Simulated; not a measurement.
Reactions of CH7SbSi (`[CH3][SbH][SiH3]`).

Program: an electronic-structure code. Geometries: PBE0-D4/def2-TZVP. ΔE: electronic, gas phase. CCSD(T)/CBS adds triple-zeta CCSD(T) − MP2 to the extrapolated MP2 energy (def2 sets, frozen cores). This one scheme is used for every species, atoms too. Functionals use def2-TZVPP. No spin–orbit coupling; open shells (•) take unrestricted orbitals. Spin–orbit coupling would lower the free atoms: a little for C, Si. Elements past krypton have def2 core potentials. For Ge, Sb outer-core shells are correlated without core-valence functions, so the limit isn't a true one: a few kJ/mol of doubt a bond, and 10 to 20 or more in all where bonds break to atoms. Scalar relativity is left out up to krypton. Each species was taken in one conformer, which may not be the lowest.

```json
{"reaction": "`[CH3][SbH][SiH3]` + H₂S → `[CH3][SbH][SH]` + SiH₄", "revPBE-D4 (eV)": "-0.17", "LDA (SPW92) (eV)": "-0.10"}
{"reaction": "`[CH3][SbH][SiH3]` + CH₄ → `[CH3][SbH][CH3]` + SiH₄", "revPBE-D4 (eV)": "0.69", "LDA (SPW92) (eV)": "0.71"}
{"reaction": "`[CH3][SbH][SiH3]` → `[CH2]` (triplet) + `[SiH3][SbH2]`", "revPBE-D4 (eV)": "4.60", "LDA (SPW92) (eV)": "5.33"}
{"reaction": "`[CH3][SbH][SiH3]` + `[CH3][Ge][OH]` → `[CH3][Ge][O][SiH3]` + `[CH3][SbH2]`", "revPBE-D4 (eV)": "-0.46", "LDA (SPW92) (eV)": "-0.49"}
{"reaction": "`[CH3][SbH][SiH3]` → C• + 7 H• + Sb• + Si•", "revPBE-D4 (eV)": "30.48", "LDA (SPW92) (eV)": "34.69"}
{"reaction": "`[CH3][SbH][SiH3]` + NH₃ → `[CH3][SbH][NH2]` + SiH₄", "revPBE-D4 (eV)": "0.55", "LDA (SPW92) (eV)": "0.59"}
{"reaction": "`[CH3][SbH][SiH3]` + `[SiH3]OBS` → `CSBO[SiH3]` + `[SiH3][SbH2]`", "revPBE-D4 (eV)": "0.20", "LDA (SPW92) (eV)": "0.15"}
{"reaction": "`[CH3][SbH][SiH3]` → H• + `[CH3][Sb][SiH3]`•", "revPBE-D4 (eV)": "2.89", "LDA (SPW92) (eV)": "3.36"}
{"reaction": "`[CH3][SbH][SiH3]` + H₂O → `[OH][SbH][SiH3]` + CH₄", "revPBE-D4 (eV)": "-0.22", "LDA (SPW92) (eV)": "-0.18"}
{"reaction": "`[CH3][SbH][SiH3]` + CH₃OH → `C[O][SbH][SiH3]` + CH₄", "revPBE-D4 (eV)": "-0.26", "LDA (SPW92) (eV)": "-0.20"}
```

Q: Give the CCSD(T)/CBS values in the same order. (Best estimate.)

A: the program gave: -0.18, 0.61, 4.71, -0.65, 31.09, 0.51, 0.28, 3.09, -0.16, -0.21 eV.

Largest T1 diagnostic: 0.014, for `[OH][SbH][SiH3]`.

Wall times of runs on species here (3 to 12 atoms): revPBE-D4/def2-TZVPP single point (20 runs), 0.15 to 3.6 s each on 2 to 4 threads; PBE-D4/def2-TZVPP single point (20 runs), 0.2 to 4.9 s each on 2 to 4 threads; PBE0-D4/def2-TZVPP single point (20 runs), 0.2 to 6.5 s each on 2 to 4 threads; PBE0-D4/def2-TZVP relaxation (20 runs), 0.6 to 70 s each on 2 to 4 threads; CCSD(T)/def2-TZVPP single point (20 runs), 0.3 s to 4.2 min each on 2 to 4 threads, plus one NVIDIA H100 GPU for 2 of the runs; PBE0-D4/def2-TZVP vibrational analysis (20 runs), 0.8 s to 7.9 min each on 2 to 4 threads. They ran on various AMD EPYC and Arm Neoverse processors (where recorded). Some hosts and some GPUs were shared with other jobs. The program was a development build.
